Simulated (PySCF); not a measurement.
Isomers of C7H13P.

All values: PBE0/pcSseg-1 (PySCF) at PBE0-D3(BJ)/def2-SVP geometries, gas phase, one conformer each.

(1) Rank by the lowest Hirshfeld charge on any atom, highest value first.
A. `[CH3:1][CH2:2][P:3]1[CH2:4][CH:5]=[C:6]([CH3:7])[CH2:8]1` with C1–C2–P3–C4 -173°, C2–P3–C4–C5 84°, P3–C4–C5–C6 11°, C5–C6–C8–P3 -12°, C2–P3–C8–C6 -83°
B. `[CH3:1][C:2]1=[C:3]([CH3:4])[CH2:5][P:6]([CH3:7])[CH2:8]1` with C2–C3–C5–P6 13°, C3–C5–P6–C7 82°, C5–P6–C8–C2 16°, C1–C2–C8–P6 169°
C. `[CH3:1][C:2]#[C:3][PH:4][CH2:5][CH:6]([CH3:7])[CH3:8]` with C3–P4–C5–C6 -92°, P4–C5–C6–C7 61°

(2) Rank by LUMO energy, lowest first.
A. `[CH2:1]1[CH2:2][CH:3]2[CH2:4][CH2:5][CH2:6][P:7]2[CH2:8]1` with C8–C1–C2–C3 -49°, C1–C2–C3–C4 -79°, C2–C3–C4–C5 138°, C3–C4–C5–C6 -45°
B. `CC#CPC(C)(C)C`
C. `[CH3:1][CH2:2][P:3]1[CH2:4][CH:5]=[C:6]([CH3:7])[CH2:8]1` with C1–C2–P3–C4 -173°, C2–P3–C4–C5 84°, P3–C4–C5–C6 11°, C5–C6–C8–P3 -12°, C2–P3–C8–C6 -83°

Answers

(1) A (-0.118 e), C (-0.140 e), B (-0.169 e).

(2) B (0.12 eV), C (0.48 eV), A (1.11 eV).

All values together:

```tsv
SMILES	μ (D)	HOMO (eV)	LUMO (eV)	lowest IAO charge (e)	highest IAO charge (e)	lowest Hirshfeld charge (e)	highest Hirshfeld charge (e)
CCP1CC=C(C)C1	1.45	-6.47	0.48	-0.443 (C)	+0.460 (P)	-0.118 (C)	+0.139 (P)
CC#CPCC(C)C	1.59	-6.45	0.18	-0.428 (C)	+0.390 (P)	-0.140 (C)	+0.145 (P)
CC1=C(C)CP(C)C1	1.59	-6.46	0.59	-0.604 (C)	+0.478 (P)	-0.169 (C)	+0.136 (P)
C1CC2CCCP2C1	1.53	-6.34	1.11	-0.434 (C)	+0.410 (P)	-0.117 (C)	+0.121 (P)
CC#CPC(C)(C)C	1.65	-6.45	0.12	-0.429 (C)	+0.385 (P)	-0.136 (C)	+0.135 (P)
CC#CP(C)C(C)C	1.62	-6.22	0.39	-0.599 (C)	+0.540 (P)	-0.162 (C)	+0.169 (P)
```

Conformers: `[CH3:1][CH2:2][P:3]1[CH2:4][CH:5]=[C:6]([CH3:7])[CH2:8]1` with C1–C2–P3–C4 -173°, C2–P3–C4–C5 84°, P3–C4–C5–C6 11°, C5–C6–C8–P3 -12°, C2–P3–C8–C6 -83°; `[CH3:1][C:2]#[C:3][PH:4][CH2:5][CH:6]([CH3:7])[CH3:8]` with C3–P4–C5–C6 -92°, P4–C5–C6–C7 61°; `[CH3:1][C:2]1=[C:3]([CH3:4])[CH2:5][P:6]([CH3:7])[CH2:8]1` with C2–C3–C5–P6 13°, C3–C5–P6–C7 82°, C5–P6–C8–C2 16°, C1–C2–C8–P6 169°; `[CH2:1]1[CH2:2][CH:3]2[CH2:4][CH2:5][CH2:6][P:7]2[CH2:8]1` with C8–C1–C2–C3 -49°, C1–C2–C3–C4 -79°, C2–C3–C4–C5 138°, C3–C4–C5–C6 -45°; `[CH3:1][C:2]#[C:3][P:4]([CH3:5])[CH:6]([CH3:7])[CH3:8]` with C3–P4–C6–C7 171°.

Cost: 6 timed runs behind this (PBE0/pcSseg-1 NMR shielding; inputs of 21 atoms) took 35 to 49 s of wall time each (median 38 s), on one thread of various AMD EPYC and Arm Neoverse processors. The hosts were shared with other jobs.
